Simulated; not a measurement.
Isolated molecules relaxed with PBE0-D4/def2-TZVP; ΔE leaves out vibrations. CBS: MP2 limit from def2 TZ/QZ plus the TZ coupled-cluster correction, frozen cores. DFT in def2-TZVPP. B3LYP here is the variant with VWN-RPA as its local correlation; programs differ in this. HSE06 is defined as in plane-wave codes. Each species was taken in one conformer, which may not be the lowest.

`CB(O)[SiH3]` → `BO[SiH2]C`  (isomerisation)

`CB(O)[SiH3]`:

```xyz
11

C     0.299    1.615   -0.205
B     0.243    0.198    0.453
O     0.753    0.062    1.705
Si   -0.562   -1.413   -0.515
H     0.856    1.580   -1.148
H    -0.708    1.954   -0.474
H     0.758    2.364    0.445
H     0.692   -0.830    2.057
H    -0.499   -2.645    0.331
H     0.162   -1.704   -1.785
H    -1.993   -1.181   -0.864
```

`BO[SiH2]C`:

```xyz
11

B    -0.124    2.253   -0.132
O    -0.086    1.074    0.514
Si   -0.642   -0.443    0.119
C     0.795   -1.618    0.094
H    -0.643    2.332   -1.217
H     0.371    3.206    0.401
H    -1.626   -0.825    1.162
H    -1.318   -0.383   -1.205
H     0.450   -2.633   -0.120
H     1.518   -1.335   -0.674
H     1.304   -1.627    1.060
```

| level | ΔE (kcal/mol) | difference from CCSD(T)/CBS |
| --- | --- | --- |
| LDA (SPW92) | -16.8 | 7.7 |
| PBE-D4 | -17.8 | 6.7 |
| BLYP-D4 | -22.5 | 2.0 |
| r2SCAN-D4 | -22.3 | 2.2 |
| B97M-V | -21.9 | 2.6 |
| PBE0-D4 | -20.1 | 4.4 |
| r2SCANh-D4 | -22.8 | 1.7 |
| r2SCAN0-D4 | -23.4 | 1.1 |
| ωB97M-V | -24.4 | 0.1 |
| BLYP | -22.5 | 2.0 |
| B3LYP | -24.1 | 0.4 |
| HSE06 | -20.1 | 4.4 |
| BHLYP | -27.0 | -2.5 |
| MP2/def2-SVP | -21.3 | 3.2 |
| CCSD(T)/def2-TZVPP | -23.9 | 0.6 |
| HF/CBS(def2) | -31.4 | -6.9 |
| CCSD(T)/CBS | -24.5 | 0 |

(1) What do rigid-rotor, harmonic-oscillator terms from PBE0-D4/def2-TZVP frequencies (298.15 K, 1 bar) make of the CCSD(T)/CBS value? (Best estimate.)

Largest T1 diagnostic among the species: 0.013.

Results:

(1) Computed: ΔZPE = -0.3 kcal/mol, ΔH = -24.9 kcal/mol, ΔS = -8 J/(mol·K), ΔG = -24.4 kcal/mol.

From r2SCAN to r2SCAN0 (25 % exact exchange), in def2-TZVPP and without D4, ΔE moves by −1.1 kcal/mol. At CCSD(T), def2-SVP lies +5.4 kcal/mol from the extrapolated value and def2-TZVPP +0.6 kcal/mol. Leaving LDA and LC-ωPBE aside and taking each functional with its dispersion term where it has one, the values, not all of them listed here, spread over 9.2 kcal/mol, from BHLYP-D4 to PBE-D4. LDA lies +1.0 kcal/mol from PBE without D4.

CCSD(T)/CBS has its own doubt, a few kJ/mol and more with outer-core shells, so smaller differences from it don't rank the levels.

Wall times of runs on species here (11 atoms): BLYP-D4/def2-TZVPP single point (2 runs), 1 to 3.1 s each; PBE0-D4/def2-TZVPP single point (2 runs), 1.4 to 3.8 s each; CCSD(T)/def2-SVP single point (2 runs), 1.6 to 5.5 s each; r2SCANh-D4/def2-TZVPP single point (2 runs), 2 to 6 s each; wB97M-V/def2-TZVPP single point (2 runs), 4.8 to 16 s each; CCSD(T)/def2-TZVPP single point (2 runs), 98 s to 4.9 min each. They ran on 2 threads of AMD EPYC 9R45 or Intel Xeon Platinum 8259CL. The hosts were shared, so the times are rough. The program was a development build.
